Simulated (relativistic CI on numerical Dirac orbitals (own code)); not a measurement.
# Calculated levels, Ra⁴²⁺

Computed by Dirac-Coulomb-Breit CI, separate exchange-only KLI orbitals for each configuration, model QED (radiative potential, 1s self-energy scaled to tabulated hydrogen-like ionisation energies), unscaled Slater integrals (own radial code, finite nucleus).

Configuration list (outside the closed core [Ar] 3d10): 4s2.4p6.4d10, 4s2.4p6.4d9.4f, 4s2.4p5.4d10.4f, 4s.4p6.4d10.4f, 4s2.4p6.4d9.5s, 4s2.4p6.4d9.5p, 4s2.4p6.4d9.5d, 4s2.4p5.4d10.5s, 4s2.4p6.4d9.5f, 4s2.4p5.4d10.5p, 4s2.4p6.4d9.5g, 4s2.4p6.4d9.6s, 4s2.4p5.4d10.5d, 4s.4p6.4d10.5s, 4s2.4p6.4d9.6p, 4s2.4p6.4d9.6d, 4s2.4p5.4d10.5f, 4p6.4d10.4f2, 4p6.4d9.4f3, 4p5.4d10.4f3, 4p6.4d9.4f2.5s, 4p6.4d9.4f2.5p, 4p6.4d9.4f2.5d. Double excitations out of closed p, d and f shells are left out; levels of such configurations are missing from the list, as are those of other unlisted configurations, and high levels can miss mixing partners. These lack a partner that the ground configuration has and come out too high: 4s2.4p5.4d10.5s, 4s2.4p6.4d9.5f, 4s2.4p5.4d10.5p, 4s2.4p6.4d9.5g, 4s2.4p6.4d9.6s.

```
No.    Configuration  Term  J   E (eV)    %    Next component (%)  Landé g  Lifetime (s)
  1     4s2.4p6.4d10    1S  0    0.000  100                                             
  2   4s2.4p6.4d9.4f   3P°  0  258.922  100                                             
  3   4s2.4p6.4d9.4f   3P°  1  262.843   77                23 3D°    1.266      8.24e-05
  4   4s2.4p6.4d9.4f   3H°  5  268.121   56                40 1H°    1.020              
  5   4s2.4p6.4d9.4f   3D°  2  268.885   53                24 3P°    1.131      9.95e-05
  6   4s2.4p6.4d9.4f   3F°  3  272.591   58                21 3D°    1.073      3.15e-03
  7   4s2.4p6.4d9.4f   3G°  4  273.496   48                23 1G°    1.022      2.24e-03
  8   4s2.4p6.4d9.4f   3H°  6  277.399  100                          1.161      1.90e-04
  9   4s2.4p6.4d9.4f   1D°  2  278.760   51                30 3P°    1.082      6.02e-06
 10   4s2.4p6.4d9.4f   3F°  4  283.906   65                30 1G°    1.151      9.90e-05
 11   4s2.4p6.4d9.4f   3G°  5  286.212   80                18 1H°    1.156      6.96e-05
 12   4s2.4p6.4d9.4f   3D°  3  287.260   45                43 1F°    1.116      3.73e-05
 13   4s2.4p6.4d9.4f   3D°  1  293.113   73                21 3P°    0.740      3.36e-12
 14   4s2.4p6.4d9.4f   3H°  4  309.487   80                16 1G°    0.836      1.73e-06
 15   4s2.4p6.4d9.4f   1D°  2  311.987   45                43 3F°    0.910      1.61e-06
 16   4s2.4p6.4d9.4f   3G°  3  318.829   70                24 1F°    0.823      1.49e-06
 17   4s2.4p6.4d9.4f   3D°  2  319.491   47                34 3P°    1.188      1.84e-06
 18   4s2.4p6.4d9.4f   3H°  5  323.212   42                42 1H°    1.040      1.44e-06
 19   4s2.4p6.4d9.4f   3F°  3  327.083   37                34 3D°    1.132      1.48e-06
 20   4s2.4p6.4d9.4f   3G°  4  328.239   47                30 1G°    1.067      1.52e-06
 21   4s2.4p6.4d9.4f   1P°  1  360.331   94                 5 3D°    0.978      1.17e-13
 22  4s2.4p5.4d10.4f    3D  1  549.550  100                          0.494      5.68e-13
 23  4s2.4p5.4d10.4f    3D  2  555.506   67                 33 3F    0.997      5.55e-13
 24  4s2.4p5.4d10.4f    3G  4  555.954   56                 40 1G    1.032      5.40e-13
 25  4s2.4p5.4d10.4f    3F  3  559.915   53                 23 3G    1.006      5.39e-13
 26  4s2.4p5.4d10.4f    3G  5  564.859  100                          1.194      5.46e-13
 27  4s2.4p5.4d10.4f    1F  3  568.957   47                 40 3D    1.126      5.53e-13
 28  4s2.4p5.4d10.4f    3F  4  573.392   70                 26 1G    1.171      5.33e-13
 29  4s2.4p5.4d10.4f    1D  2  576.132   64                 23 3F    0.940      5.69e-13
 30   4s2.4p6.4d9.5s    3D  3  658.869  100                          1.328      1.54e-08
 31   4s2.4p6.4d9.5s    1D  2  660.294   57                 43 3D    1.065      6.77e-10
 32   4s2.4p6.4d9.5s    3D  1  701.749  100                          0.492      1.60e-08
 33   4s2.4p6.4d9.5s    3D  2  702.752   57                 43 1D    1.089      8.25e-10
 34   4s2.4p6.4d9.5p   3P°  2  725.988   52                33 3D°    1.300      2.96e-11
 35   4s2.4p6.4d9.5p   3F°  3  727.005   46                33 1F°    1.102      2.83e-11
 36  4s2.4p5.4d10.4f    3G  3  768.708   72                 20 1F    0.823      1.42e-13
 37   4s2.4p6.4d9.5p   3F°  2  769.124   77                17 1D°    0.755      2.85e-11
 38   4s2.4p6.4d9.5p   3D°  1  771.481   49                31 1P°    0.848      2.64e-13
 39  4s2.4p5.4d10.4f    3F  2  776.718   44                 36 1D    0.879      1.45e-13
 40  4s2.4p5.4d10.4f    3D  3  780.682   51                 32 3F    1.189      1.45e-13
 41  4s2.4p5.4d10.4f    3G  4  782.961   40                 34 1G    1.080      1.41e-13
 42   4s2.4p6.4d9.5p   3F°  4  809.288  100                          1.245      2.50e-12
 43   4s2.4p6.4d9.5p   1D°  2  810.625   49                38 3P°    1.196      2.57e-12
 44   4s2.4p6.4d9.5p   1P°  1  810.892   60                34 3P°    1.130      1.76e-13
 45   4s2.4p6.4d9.5p   3D°  3  813.155   72                26 1F°    1.236      2.33e-12
 46   4s2.4p6.4d9.5p   3P°  0  849.555  100                                     2.68e-12
 47   4s2.4p6.4d9.5p   3P°  1  853.088   46                45 3D°    1.000      1.08e-12
 48   4s2.4p6.4d9.5p   3F°  3  853.302   53                40 1F°    1.063      2.46e-12
 49   4s2.4p6.4d9.5p   3D°  2  855.378   54                22 1D°    1.060      2.37e-12
 50   4s2.4p6.4d9.5d    3S  1  910.854   45                 44 3P    1.625      5.16e-13
 51   4s2.4p6.4d9.5d    3G  4  914.893   52                 41 1G    1.039      4.80e-13
 52   4s2.4p6.4d9.5d    3D  2  915.628   50                 30 3P    1.194      4.81e-13
 53   4s2.4p6.4d9.5d    3F  3  917.499   48                 22 3D    1.086      4.66e-13
 54   4s.4p6.4d10.4f   3F°  2  921.075  100                          0.661      2.55e-13
 55   4s.4p6.4d10.4f   3F°  3  923.219   81                19 1F°    1.061      2.53e-13
 56   4s2.4p6.4d9.5d    1P  1  929.710   55                 22 3S    1.126      7.51e-13
 57   4s2.4p6.4d9.5d    3G  5  931.064  100                          1.196      7.05e-13
 58   4s.4p6.4d10.4f   3F°  4  932.894  100                          1.244      2.54e-13
 59   4s2.4p6.4d9.5d    3D  3  933.612   60                 36 1F    1.187      6.87e-13
 60   4s2.4p6.4d9.5d    1D  2  933.917   48                 42 3P    1.179      6.73e-13
 61   4s2.4p6.4d9.5d    3F  4  934.943   81                 19 1G    1.198      6.79e-13
 62   4s.4p6.4d10.4f   1F°  3  938.225   81                19 3F°    1.011      2.55e-13
 63   4s2.4p6.4d9.5d    3P  0  942.286   87                 13 1S               6.13e-13
 64  4s2.4p5.4d10.5s   3P°  2  946.160   99  1 4s2.4p6.4d9.5p 3P°    1.494      4.83e-13
 65  4s2.4p5.4d10.5s   1P°  1  948.317   66                34 3P°    1.163      1.08e-13
 66   4s2.4p6.4d9.5d    3D  1  957.266   51                 40 1P    0.829      5.01e-13
 67   4s2.4p6.4d9.5d    3G  3  957.611   82                 17 1F    0.793      4.88e-13
 68   4s2.4p6.4d9.5d    3F  2  961.111   66                 30 1D    0.797      4.69e-13
 69   4s2.4p6.4d9.5d    3P  1  972.736   53                 23 3S    1.401      6.79e-13
 70   4s2.4p6.4d9.5d    3G  4  975.074   48                 40 1G    1.049      7.18e-13
```

Energies count from the lowest computed level; ° marks odd parity; lifetimes are radiative, by E1, M1, E2, M2, E3 decay to levels of this space only; some are left blank where a channel outside the calculation adds to the decay or the decay crosses a small, uncertain gap.

The mean weight of the leading LS term, summed over parents, in these 70 levels is 67 %, and that of the leading jj configuration (from the same eigenvectors) 97 %, so jj coupling describes them better and the LS labels are nominal.

At this charge energies of transitions that change n are usually good to better than 1 %, and those within a shell (Δn = 0) to a few per cent.

LS names give the leading component of a level, which can be under half, so a name can repeat, a term be missing and a line seem to break the LS rules.

Time and hardware: the run behind this took 4.1 s on one thread of Arm Neoverse V1. The host was shared, so the time is rough.
